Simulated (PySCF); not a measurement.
Match the calculated data to a structure.

All candidates are C7H10F3N.

* Dipole: 1.98 D [PBE0/pcSseg-1]
* Rotational structure: rotational constants A, B, C: 1.624, 0.800, 0.683 GHz [GFN2-xTB]
* 1H NMR: chemical shifts (computed TMS as zero) by class: 7.64 (1 H), 7.54 (1 H), 2.60 (2 H), 1.28 (6 H) ppm [GIAO PBE0/pcSseg-1]
* 13C NMR: chemical shifts (computed TMS as zero) by class: 168.9 (1 C), 152.8 (1 C), 136.6 (1 C), 64.4 (1 C), 44.4 (1 C), 27.3 (2 C) ppm [GIAO PBE0/pcSseg-1]
* NMR, other nuclei: isotropic shieldings of nuclei other than C and H, by class: -158 (1 N), 277 (1 F), 288 (1 F), 354 (1 F) ppm [GIAO PBE0/pcSseg-1]

The electronic properties come from PySCF, for the isolated species, density fitting. Levels stand in brackets. The structure is a single GFN2-xTB conformer in the gas phase; no vibrational or solvent corrections. NMR values are class means; diastereotopic atoms form classes of their own.

Question: Which candidate is it?
A. `FC(F)(F)CN=C1CCCC1`
B. `C=NC(C)(C)CC(F)=C(F)F`
C. `CC[C@@](F)(C(F)F)[C@H](C)C#N`

Answer: B. It is `C=NC(C)(C)CC(F)=C(F)F`. Numbering: `[CH2:1]=[N:2][C:3]([CH3:4])([CH3:5])[CH2:6][C:7]([F:8])=[C:9]([F:10])[F:11]`. Its formula, C7H10F3N, gives 2 degrees of unsaturation: 0 rings and 2 π bonds in the structure found. 7 carbons fall into 6 classes; from least to most shielded: =CF2 carbon [C9] (168.9 ppm), imine carbon [C1] (152.8 ppm), vinylic C–F carbon [C7] (136.6 ppm), sp3 carbon bound to nitrogen [C3] (64.4 ppm), allylic carbon [C6] (44.4 ppm), methyl carbon [C4/C5] (27.3 ppm, 2 C, up to 12.5 ppm apart in this geometry). Hydrogen classes from least to most shielded: 1 H on an imine carbon, C1 (7.64 ppm), 1 H on an imine carbon, C1 (7.54 ppm), 2 H on an allylic carbon, C6 (2.60 ppm, a mean of values up to 0.7 ppm apart in this geometry), 6 H on 2 methyl carbons, C4/C5 (1.28 ppm, a mean of values up to 1.1 ppm apart in this geometry). The other shieldings belong to: -158 ppm, imine nitrogen [N2]; 277 ppm, vinyl fluorine [F10]; 288 ppm, vinyl fluorine [F11]; 354 ppm, vinyl fluorine [F8]. The optimised geometry has point group C1 and is an asymmetric top.

The others, at the same levels:
- `FC(F)(F)CN=C1CCCC1` fails: it has 7 carbon classes against 6; its computed 13C shifts are 194.0 (1 C), 134.1 (1 C), 59.2 (1 C), 41.7 (1 C), 30.3 (1 C), 28.6 (1 C), 27.4 (1 C) ppm, 1H shifts are 4.27 (2 H), 2.54 (2 H), 2.28 (2 H), 1.92 (2 H), 1.74 (2 H) ppm and rotational constant A is 2.635 GHz (against 1.624 GHz).
- `CC[C@@](F)(C(F)F)[C@H](C)C#N` fails: it has 7 carbon classes against 6; its computed 13C shifts are 123.6 (1 C), 123.6 (1 C), 100.1 (1 C), 34.6 (1 C), 32.7 (1 C), 15.8 (1 C), 9.1 (1 C) ppm, 1H shifts are 6.45 (1 H), 2.69 (1 H), 2.13 (1 H), 1.52 (1 H), 1.48 (3 H), 1.29 (3 H) ppm and rotational constant A is 1.521 GHz (against 1.624 GHz).

Each candidate is one conformer, not necessarily the lowest. Dipoles, sizes and rotational constants follow the conformer. The torsions of the flexible species, by atom-mapped SMILES:
- `[CH2:1]=[N:2][C:3]([CH3:4])([CH3:5])[CH2:6][C:7]([F:8])=[C:9]([F:10])[F:11]`: C1–N2–C3–C4 -6°, N2–C3–C6–C7 -69°, C3–C6–C7–F8 -89°
- `[CH3:1][CH2:2][C@@:3]([F:4])([CH:5]([F:6])[F:7])[C@H:8]([CH3:9])[C:10]#[N:11]`: C1–C2–C3–F4 -59°, C2–C3–C5–F6 158°, C2–C3–C8–C9 -71°

The conformers of `FC(F)(F)CN=C1CCCC1` aren't listed.

Run times: 3 timed runs behind this (PBE0/pcSseg-1 NMR shielding; inputs of 21 atoms) took 44 to 55 s of wall time each, on one thread (processor not recorded).
